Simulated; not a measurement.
BFH2 (SMILES BF) moved off its minimum; all values from the program, cores frozen in correlated methods.
(charge 0, multiplicity 1)
```xyz
4

B     -0.09753    -0.38102    -0.56460
H     -1.14027    -0.38234    -1.11296
H      0.91200    -0.90794    -1.11161
F      0.11283     0.27526     0.58582
```

```
level                largest force (eV/Å)  on atom  rms difference from CCSD(T)/aug-cc-pVTZ (eV/Å)  dipole (D)
-------------------  --------------------  -------  ----------------------------------------------  ----------
HF/def2-TZVPP                        2.21       B1                                           0.328        1.11
PBE/def2-TZVPP                       1.92       B1                                           0.121        0.67
r2SCAN/def2-TZVPP                    1.97       B1                                           0.091        0.75
B3LYP/def2-TZVPP                     1.95       B1                                           0.056        0.82
wB97M-V/def2-TZVPP                   1.95       B1                                           0.059        0.80
MP2/aug-cc-pVTZ                      2.02       B1                                           0.060        0.88
CCSD(T)/aug-cc-pVTZ                  1.98       B1                                           0.000        0.88
```

The differences count from one level among others, with limits of its own. Forces at CCSD(T)/aug-cc-pVTZ (eV/Å):

| atom | Fx | Fy | Fz |
|---|---|---|---|
| B1 | 1.959 | -0.032 | -0.288 |
| H2 | -0.480 | 0.053 | 0.210 |
| H3 | -1.076 | 0.454 | 0.739 |
| F4 | -0.403 | -0.475 | -0.661 |
